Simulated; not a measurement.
Reactions of CH$_{8}$O$_{4}$Si$_{2}$ (`C[SiH](O)O[SiH](O)O`).

Computed with an electronic-structure code on PBE0-D4/def2-TZVP structures; ΔE is electronic, products minus reactants. CCSD(T)/CBS is the MP2 limit (def2-TZVPP, def2-QZVPP) plus CCSD(T) − MP2 in def2-TZVPP, frozen cores. This one scheme is used for every species. DFT in def2-TZVPP. No spin–orbit coupling; open shells (•) take unrestricted orbitals. Each species was taken in one conformer, which may not be the lowest.

```tsv
reaction	HF/CBS(def2) (kJ/mol)	r2SCAN-D4 (kJ/mol)
`C[SiH](O)O[SiH](O)O` → `[O][SiH](O)O`• + `C[SiH]O`•	477	578
`C[SiH](O)O[SiH](O)O` + H₂O → `O[SiH](O)O` + `C[SiH](O)O`	21	22
`C[SiH](O)O[SiH](O)O` → `CO[SiH2]O[SiH](O)O`	94	113
`C[SiH](O)O[SiH](O)O` + `O[SiH](O)F` → `C[Si@H](O)O[Si@@H](O)F` + `O[SiH](O)O`	3	0
`C[SiH](O)O[SiH](O)O` + H–F → `O[SiH](O)O[SiH](O)F` + CH₄	-186	-162
`C[SiH](O)O[SiH](O)O` → `CO[Si](O)(O)O[SiH3]`	82	109
`C[SiH](O)O[SiH](O)O` → `CO[SiH](O)O[SiH2]O`	94	113
`C[SiH](O)O[SiH](O)O` → `CO[SiH](O)O` + `O[SiH]`	419	444
`C[SiH](O)O[SiH](O)O` + `C=C` → `C=C[Si@@H](O)O[Si@@H](C)O` + H₂O	136	117
`C[SiH](O)O[SiH](O)O` + `O[SiH3]` → `C[SiH](O)O[SiH3]` + `O[SiH](O)O`	-1	5
```

Question: Give the CCSD(T)/CBS values in the same order. (Best estimate.)

Answer: The calculation gave: 620, 27, 111, 0, -156, 108, 111, 430, 113, 4 kJ/mol.

Largest T1 diagnostic: 0.016, for `O[SiH]`.

Wall-clock times of runs on species here (2 to 18 atoms): PBE0-D4/def2-TZVPP single point (20 runs), 0.15 to 15 s each on 2 to 4 threads, plus one NVIDIA H100 GPU for 8 of the runs; PBE0-D4/def2-TZVP vibrational analysis (12 runs), 0.8 s to 2.6 min each on 2 to 4 threads. They ran on AMD EPYC 7R13 or Arm Neoverse V2 (where recorded). Some hosts and some GPUs were shared, and the program was a development build.
